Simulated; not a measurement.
Reactions of C3H8BF, SMILES `CBC(C)F`.

Program: an electronic-structure code. Geometries: PBE0-D4/def2-TZVP. ΔE: electronic, gas phase. CCSD(T)/CBS adds triple-zeta CCSD(T) − MP2 to the extrapolated MP2 energy (def2 sets, frozen cores). This one scheme is used for every species, atoms too. No spin–orbit coupling; open shells (•) take unrestricted orbitals. Spin–orbit coupling would lower the free atoms: a little for B, C, F. Elements past krypton have def2 core potentials. Bonds to In are less sure, by a few kJ/mol each and by 10 to 20 or more in all where they break to atoms, as the def2 sets lack core-valence functions. One conformer a species, not always the lowest. Close contacts that the SMILES don't draw, and that count in the energies: Al···F 2.07 Å in `CC(F)[BH][AlH2]`.

(1) Order these by ΔE at CCSD(T)/CBS, lowest first. (Best estimate.)
A. `CBC(C)F` + `C[NH][In]([Cl])[Cl]` → `C[N](C)[In]([Cl])[Cl]` + `CBCF`
B. `CBC(C)F` + NH₃ → `CBC(C)N` + H–F
C. `CBC(C)F` + `[AlH3]` → `CC(F)[BH][AlH2]` + CH₄
D. `CBC(C)F` → `BC(C)F` + `[CH2]` (triplet)
E. `CBC(C)F` + `CCO` → `CBOCC` + `CCF`
F. `CBC(C)F` → B• + 3 C• + F• + 8 H•
G. `CBC(C)F` + H₂O → `CBO` + `CCF`

Largest T1 diagnostic: 0.014, for B•.

## Answers

(1) E (-1.60 eV), G (-1.48 eV), B (-0.04 eV), C (+0.05 eV), A (+0.39 eV), D (+5.10 eV), F (+51.80 eV).

Wall times of runs on species here: PBE0-D4/def2-TZVP vibrational analysis (15 runs), 0.8 s to 5 min each. They ran on 2 to 4 threads of various AMD EPYC, Arm Neoverse and Intel Xeon processors (where recorded), plus one NVIDIA H100 GPU for one of the runs. Some shared hosts and GPUs; development build.
